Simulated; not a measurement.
The aim was a calculation of C4H10N (SMILES [CH2]CNCC), doublet, at a GFN2-xTB geometry with PBE0/6-31G.

Input for the program:
Input:
```yaml
crystal:
  periodic: [false, false, false]
  atoms:
    - {symbol: C, position_ang: [-2.15482137, 0.29339323, 0.48279055]}
    - {symbol: C, position_ang: [-1.29160991, -0.81450785, 0.03983810]}
    - {symbol: N, position_ang: [-0.03253089, -0.31963028, -0.54737206]}
    - {symbol: C, position_ang: [0.96157458, 0.16326117, 0.39034031]}
    - {symbol: C, position_ang: [2.24256235, 0.51336571, -0.35709160]}
    - {symbol: H, position_ang: [-1.90397431, 0.84623795, 1.36912853]}
    - {symbol: H, position_ang: [-2.84054488, 0.74917402, -0.20670413]}
    - {symbol: H, position_ang: [-1.78078954, -1.41064441, -0.73531480]}
    - {symbol: H, position_ang: [-1.01255376, -1.47168993, 0.86845561]}
    - {symbol: H, position_ang: [-0.23896585, 0.39857822, -1.23667236]}
    - {symbol: H, position_ang: [1.15768304, -0.64664969, 1.09984773]}
    - {symbol: H, position_ang: [0.62685749, 1.04197185, 0.96515413]}
    - {symbol: H, position_ang: [3.02106345, 0.79843507, 0.34564283]}
    - {symbol: H, position_ang: [2.07134704, 1.34256564, -1.04046703]}
    - {symbol: H, position_ang: [2.58135954, -0.34364031, -0.93273010]}
basis:
  gaussian:
    orbitals: 6-31G
hamiltonian:
  xc: pbe0
magnetization: {spin_polarized: true, initial_magnetization: 1}
scf:
  occupations: {method: fixed}
```

It wrote (shortened):

```
Error: invalid value for `basis.gaussian`: such a run doesn't read scf.occupations; remove what it names
```

Q: Why isn't this the intended calculation, and what should change?

A: A plane-wave key was typed in a Gaussian-basis run. The program stops before any SCF cycle: `Error: invalid value for 'basis.gaussian': such a run doesn't read scf.occupations; remove what it names`. Mend: drop it.
```diff
 magnetization: {spin_polarized: true, initial_magnetization: 1}
-scf:
-  occupations: {method: fixed}
```
The mended run converges to -212.79644 Eh.
